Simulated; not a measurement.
Problem. Charge is removed step by step from the 4s1/2 level of the promethium ion Pm19+, starting from [Kr] 4d6. Method: Dirac Kohn-Sham, PBE, spin-unpolarised, spherical densities, finite nucleus; open shells fill j = l - 1/2 first; Fermi nuclear charge, rms radius 4.962 fm; computed with a radial shooting solver on a logarithmic mesh with Libxc functionals. At the starting occupation the eigenvalue is -761.58 eV. Estimate the energy to remove one whole electron from this level, the eigenvalue at the end, and how far E(n) bends from a straight line.

Solution. Delta-SCF 781.05 eV; final eigenvalue -800.60 eV; the deviation from the straight line is -4.877 eV at 0.5 electron removed, the largest on the grid computed. Slater's transition state (half an electron removed) gives 781.03 eV. Integrating minus the eigenvalue over the occupation (Janak's theorem) gives 781.05 eV. The mean slope of the eigenvalue, de/dn, is 39.0 eV per electron.

Cost: 9 timed runs behind this took 0.09 s of wall time each, on one thread (processor not recorded).
